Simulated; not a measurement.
The same redistribution along the group Ti, Zr, Hf.

Calculated with an electronic-structure code (gas phase, PBE0-D4/def2-TZVP geometries, no zero-point term in ΔE). CCSD(T)/CBS adds triple-zeta CCSD(T) − MP2 to the extrapolated MP2 energy (def2 sets, frozen cores). DFT in def2-TZVPP. def2 core potentials past Kr. For Hf, Ti, Zr outer-core shells are correlated without core-valence functions, which leaves a few kJ/mol of doubt a bond. Scalar relativity is left out up to krypton. One conformer a species, not always the lowest. Close contacts that the SMILES don't draw, and that count in the energies: H···Hf 2.67 Å in `C[O][Hf]1234([F])([N](C)C)[C@H]5[C@@H]1[C@@H]2[C@@H]3[C@H]54`.

```tsv
reaction	r2SCAN-D4 (kcal/mol)	PBE-D4 (kcal/mol)	B2PLYP (kcal/mol)	ωB97M-V (kcal/mol)	CCSD(T)/CBS(def2) (kcal/mol)
`C[O][Ti]1234([F])([N](C)C)[C@H]5[C@@H]1[C@@H]2[C@@H]3[C@H]54` + `C=C[Si](N)(Cl)O[SiH3]` → `C[O][Ti]1234([Cl])([N](C)C)[C@H]5[C@@H]1[C@@H]2[C@@H]3[C@H]54` + `C=C[Si](N)(F)O[SiH3]`	-12.1	-10.7	-15.2	-11.8	-15.7
`C[O][Zr]1234([F])([N](C)C)[C@H]5[C@@H]1[C@@H]2[C@@H]3[C@H]54` + `C=C[Si](N)(Cl)O[SiH3]` → `C[O][Zr]1234([Cl])([N](C)C)[C@H]5[C@@H]1[C@@H]2[C@@H]3[C@H]54` + `C=C[Si](N)(F)O[SiH3]`	-10.5	-8.2	-11.9	-10.6	-12.7
`C[O][Hf]1234([F])([N](C)C)[C@H]5[C@@H]1[C@@H]2[C@@H]3[C@H]54` + `C=C[Si](N)(Cl)O[SiH3]` → `C[O][Hf]1234([Cl])([N](C)C)[C@H]5[C@@H]1[C@@H]2[C@@H]3[C@H]54` + `C=C[Si](N)(F)O[SiH3]`	-9.1	-7.3	-10.3	-9.0	-10.9
```

Largest T1 diagnostic: 0.022, for `C[O][Ti]1234([Cl])([N](C)C)[C@H]5[C@@H]1[C@@H]2[C@@H]3[C@H]54`.

Wall-clock times of runs on species here (15 to 26 atoms): r2SCAN-D4/def2-TZVPP single point (8 runs), 3.1 to 13 s each; PBE-D4/def2-TZVPP single point (8 runs), 2.7 to 10 s each; wB97M-V/def2-TZVPP single point (8 runs), 4.8 to 15 s each; CCSD(T)/def2-TZVPP single point (8 runs), 9.5 s to 2 min each. They ran on one NVIDIA H100 GPU, with 2 to 11 threads of AMD EPYC 7R13. The hosts and some GPUs were shared with other jobs. The program was a development build.
